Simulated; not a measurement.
Consider the redistribution: `F[SiH2]OP` + `C[NH][ZnH]` → `P[NH][ZnH]` + `CO[SiH2]F`.

Gas-phase electronic energies from the program, PBE0-D4/def2-TZVP geometries. CCSD(T)/CBS adds triple-zeta CCSD(T) − MP2 to the extrapolated MP2 energy (def2 sets, frozen cores). DFT in def2-TZVPP. B3LYP here is the variant with VWN-RPA as its local correlation; programs differ in this. HSE06 is defined as in plane-wave codes. Scalar relativity is left out up to krypton. One conformer a species, not always the lowest.

`F[SiH2]OP`:

```xyz
8

F     2.017   -0.250    1.000
Si    1.230   -0.116   -0.379
O    -0.359   -0.386   -0.132
P    -1.525    0.640    0.432
H     1.456    1.259   -0.878
H     1.715   -1.173   -1.284
H    -2.609    0.132   -0.337
H    -1.925   -0.106    1.578
```

`C[NH][ZnH]`:

Cartesian coordinates in Å:
```
C -0.475 -0.540 -0.814
N -0.079 0.577 0.011
Zn 0.943 0.560 1.505
H -0.114 -0.452 -1.849
H -0.066 -1.474 -0.421
H -1.565 -0.671 -0.858
H -0.445 1.449 -0.334
H 1.801 0.550 2.761
```

`P[NH][ZnH]`:

```xyz
7

P    -1.515   -0.373   -0.108
N     0.138   -0.732   -0.249
Zn    1.563    0.357    0.099
H    -1.603    0.897   -0.754
H    -1.583    0.233    1.183
H     0.276   -1.676   -0.570
H     2.723    1.294    0.399
```

`CO[SiH2]F`:

```xyz
9

C    -0.476    0.699   -1.085
O     0.376    0.668    0.041
Si    0.551   -0.593    1.047
F    -0.762   -0.811    1.930
H    -1.500    0.939   -0.787
H    -0.116    1.471   -1.765
H    -0.479   -0.261   -1.615
H     1.666   -0.264    1.954
H     0.740   -1.849    0.282
```

```json
{"level": "LDA (SPW92)", "ΔE (kJ/mol)": "5.3", "difference from CCSD(T)/CBS": "-0.1"}
{"level": "PBE-D4", "ΔE (kJ/mol)": "4.0", "difference from CCSD(T)/CBS": "-1.4"}
{"level": "revPBE-D4", "ΔE (kJ/mol)": "2.6", "difference from CCSD(T)/CBS": "-2.8"}
{"level": "BLYP-D4", "ΔE (kJ/mol)": "6.3", "difference from CCSD(T)/CBS": "0.9"}
{"level": "B97M-V", "ΔE (kJ/mol)": "4.3", "difference from CCSD(T)/CBS": "-1.1"}
{"level": "PBE0-D4", "ΔE (kJ/mol)": "2.5", "difference from CCSD(T)/CBS": "-2.9"}
{"level": "B3LYP-D4", "ΔE (kJ/mol)": "5.2", "difference from CCSD(T)/CBS": "-0.2"}
{"level": "r2SCANh-D4", "ΔE (kJ/mol)": "3.5", "difference from CCSD(T)/CBS": "-1.9"}
{"level": "r2SCAN0-D4", "ΔE (kJ/mol)": "2.7", "difference from CCSD(T)/CBS": "-2.7"}
{"level": "BHLYP-D4", "ΔE (kJ/mol)": "4.0", "difference from CCSD(T)/CBS": "-1.4"}
{"level": "CAM-B3LYP-D4", "ΔE (kJ/mol)": "6.4", "difference from CCSD(T)/CBS": "1.0"}
{"level": "ωB97X-V", "ΔE (kJ/mol)": "4.3", "difference from CCSD(T)/CBS": "-1.1"}
{"level": "B2PLYP", "ΔE (kJ/mol)": "5.8", "difference from CCSD(T)/CBS": "0.4"}
{"level": "PBE-QIDH", "ΔE (kJ/mol)": "2.7", "difference from CCSD(T)/CBS": "-2.7"}
{"level": "PBE", "ΔE (kJ/mol)": "4.6", "difference from CCSD(T)/CBS": "-0.8"}
{"level": "revPBE", "ΔE (kJ/mol)": "4.3", "difference from CCSD(T)/CBS": "-1.1"}
{"level": "BLYP", "ΔE (kJ/mol)": "7.7", "difference from CCSD(T)/CBS": "2.3"}
{"level": "r2SCAN", "ΔE (kJ/mol)": "4.1", "difference from CCSD(T)/CBS": "-1.3"}
{"level": "PBE0", "ΔE (kJ/mol)": "2.9", "difference from CCSD(T)/CBS": "-2.5"}
{"level": "B3LYP", "ΔE (kJ/mol)": "6.2", "difference from CCSD(T)/CBS": "0.8"}
{"level": "r2SCANh", "ΔE (kJ/mol)": "3.6", "difference from CCSD(T)/CBS": "-1.8"}
{"level": "r2SCAN0", "ΔE (kJ/mol)": "2.7", "difference from CCSD(T)/CBS": "-2.7"}
{"level": "HSE06", "ΔE (kJ/mol)": "2.7", "difference from CCSD(T)/CBS": "-2.7"}
{"level": "BHLYP", "ΔE (kJ/mol)": "4.6", "difference from CCSD(T)/CBS": "-0.8"}
{"level": "CAM-B3LYP", "ΔE (kJ/mol)": "6.8", "difference from CCSD(T)/CBS": "1.4"}
{"level": "LC-ωPBE", "ΔE (kJ/mol)": "4.8", "difference from CCSD(T)/CBS": "-0.6"}
{"level": "RPA@PBE/def2-TZVPP", "ΔE (kJ/mol)": "6.4", "difference from CCSD(T)/CBS": "1.0"}
{"level": "MP2/def2-SVP", "ΔE (kJ/mol)": "-0.7", "difference from CCSD(T)/CBS": "-6.1"}
{"level": "CCSD/def2-SVP", "ΔE (kJ/mol)": "-0.8", "difference from CCSD(T)/CBS": "-6.2"}
{"level": "CCSD(T)/def2-SVP", "ΔE (kJ/mol)": "-0.9", "difference from CCSD(T)/CBS": "-6.3"}
{"level": "MP2/def2-TZVPP", "ΔE (kJ/mol)": "5.1", "difference from CCSD(T)/CBS": "-0.3"}
{"level": "SCS-MP2/def2-TZVPP", "ΔE (kJ/mol)": "5.6", "difference from CCSD(T)/CBS": "0.2"}
{"level": "CCSD/def2-TZVPP", "ΔE (kJ/mol)": "4.6", "difference from CCSD(T)/CBS": "-0.8"}
{"level": "CCSD(T)/def2-TZVPP", "ΔE (kJ/mol)": "4.5", "difference from CCSD(T)/CBS": "-0.9"}
{"level": "HF/def2-QZVPP", "ΔE (kJ/mol)": "2.3", "difference from CCSD(T)/CBS": "-3.1"}
{"level": "MP2/def2-QZVPP", "ΔE (kJ/mol)": "5.9", "difference from CCSD(T)/CBS": "0.5"}
{"level": "SCS-MP2/def2-QZVPP", "ΔE (kJ/mol)": "6.4", "difference from CCSD(T)/CBS": "1.0"}
{"level": "HF/CBS(def2)", "ΔE (kJ/mol)": "2.4", "difference from CCSD(T)/CBS": "-3.0"}
{"level": "MP2/CBS(def2)", "ΔE (kJ/mol)": "6.0", "difference from CCSD(T)/CBS": "0.6"}
{"level": "CCSD/CBS(def2)", "ΔE (kJ/mol)": "5.5", "difference from CCSD(T)/CBS": "0.1"}
{"level": "CCSD(T)/CBS", "ΔE (kJ/mol)": "5.4", "difference from CCSD(T)/CBS": "0"}
```

Problem. What do rigid-rotor, harmonic-oscillator terms from PBE0-D4/def2-TZVP frequencies (298.15 K, 1 bar) make of the CCSD(T)/CBS value? (An estimate is asked.)

Solution. The calculation gave: ΔZPE = +0.9 kJ/mol, ΔH = +5.8 kJ/mol, ΔS = -7 J/(mol·K), ΔG = +7.9 kJ/mol.

Largest T1 diagnostic among the species: 0.016.

In def2-TZVPP, CCSD(T) changes the Hartree–Fock value by +3.1 kJ/mol (the triples alone add −0.2 kJ/mol) and MP2 by +3.7 kJ/mol. Leaving LDA and LC-ωPBE aside and taking each functional with its dispersion term where it has one, the values, not all of them listed here, spread over 4.1 kJ/mol, from HSE06-D4 to CAM-B3LYP-D4. At CCSD(T), def2-SVP lies −6.3 kJ/mol from the extrapolated value and def2-TZVPP −0.9 kJ/mol.

Wall-clock times of runs on species here (7 to 9 atoms): BLYP-D4/def2-TZVPP single point (4 runs), 1.1 to 2.5 s each; PBE-D4/def2-TZVPP single point (4 runs), 1.4 to 3 s each; BHLYP-D4/def2-TZVPP single point (4 runs), 1.6 to 3.7 s each; r2SCANh-D4/def2-TZVPP single point (4 runs), 2.4 to 6.5 s each; MP2/def2-QZVPP single point (2 runs), 19 to 22 s each; PBE0-D4/def2-TZVP vibrational analysis (4 runs), 59 s to 2.1 min each. They ran on 2 threads of Arm Neoverse V1 or Intel Xeon Platinum 8581C (where recorded). Some hosts were shared with other jobs. The program was a development build.
